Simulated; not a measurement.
Input (r2SCANh/def2-TZVPD):

Input:
```yaml
crystal:
  periodic: [false, false, false]
  atoms:
    - {symbol: Se, position_ang: [-0.00497822, -0.00918719, 0.17570820]}
    - {symbol: Cl, position_ang: [1.57845378, 1.84451912, -0.03516462]}
    - {symbol: Cl, position_ang: [-1.56849733, -1.82614473, -0.31625177]}
basis:
  gaussian:
    orbitals: def2-TZVPD
hamiltonian:
  xc: {name: r2SCANh}
total_charge: -1
magnetization: {spin_polarized: true, initial_magnetization: 1}
output: {forces: true}
```

Output:

```
WARN dft: RAYON_NUM_THREADS=1 ignored (pool sized by the plan → 1); use --threads N
Functional definition: r2SCANh
integrals: 0.08 GiB planned
989 factors; their error is unknown
mean field: 1.08 GiB planned
mean field evaluation 1: about -90395.4924 eV, gradient 1.2e1 eV
mean field evaluation 2: about -90395.0475 eV, gradient 1.6e1 eV
mean field evaluation 4: about -90396.0850 eV, gradient 5.2e-1 eV
mean field evaluation 8: about -90396.0876 eV, gradient 2.5e-2 eV
mean field evaluation 16: about -90396.2133 eV, gradient 2.7e-4 eV
mean field evaluation 32: about -90396.0744 eV, gradient 2.7e-6 eV
mean field -90396.21334020 eV, -3321.9995674983 hartree, gradient 9.8e-6 eV, S^2 0.755185; 4 other end points of the search recorded, 0 dependent functions left out
the calculation of the forces begins
reference -90396.21337933 eV, -3321.9995689363 hartree; 35, 34 occupied and 114, 115 virtual orbitals, 989 factors
Total energy: -90396.21337933 eV, -3321.9995689363 hartree
Atom 0 at    -0.004978    -0.009187     0.175708 Å, force     0.002404     0.004437    -0.084865 eV/Å
Atom 1 at     1.578454     1.844519    -0.035165 Å, force    -0.178329    -0.208823     0.026611 eV/Å
Atom 2 at    -1.568497    -1.826145    -0.316252 Å, force     0.175925     0.204386     0.058253 eV/Å
Dipole moment:    -0.003399    -0.006272     0.119956 e Å
```
